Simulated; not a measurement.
Results of a calculation; reference values are marked as such.
Task: The mean radii <r> (bohr) of the occupied orbitals of an atom or ion are listed with their occupations. Level of theory: Dirac Kohn-Sham, relativistic LDA (MacDonald-Vosko exchange, VWN5 correlation), spin-unpolarised, spherical densities, finite nucleus; Fermi nuclear charge, rms radius of each element as measured or else 0.836 A^(1/3) + 0.57 fm (a radial shooting solver on a logarithmic mesh with Libxc functionals).

| orbital | occ. | <r> |
|---|---|---|
| 1s1/2 | 2 | 0.01464 |
| 2s1/2 | 2 | 0.06065 |
| 2p1/2 | 2 | 0.04936 |
| 2p3/2 | 4 | 0.05894 |
| 3s1/2 | 2 | 0.1553 |
| 3p1/2 | 2 | 0.1459 |
| 3p3/2 | 4 | 0.1622 |
| 3d3/2 | 4 | 0.1397 |
| 3d5/2 | 6 | 0.1445 |
| 4s1/2 | 2 | 0.3085 |
| 4p1/2 | 2 | 0.3031 |
| 4p3/2 | 1 | 0.3261 |

Name the element and its charge. Open shells, if any, fill j = l - 1/2 first.

Result: Z = 88, radium, charge +55: Ra55+ in [Ar] 3d10 4s2 4p3. The 1s radius gives Z: for a bare nucleus <r> = (2 gamma + 1)/(2Z) with gamma = sqrt(1 - (Z/c)^2), 0.01439 bohr for Z = 88, and screening makes it slightly larger (0.01464 here). The occupations add up to 33, and the charge is Z minus that.

Cost: the calculation behind this needed 0.13 s of wall time on one thread (processor not recorded).
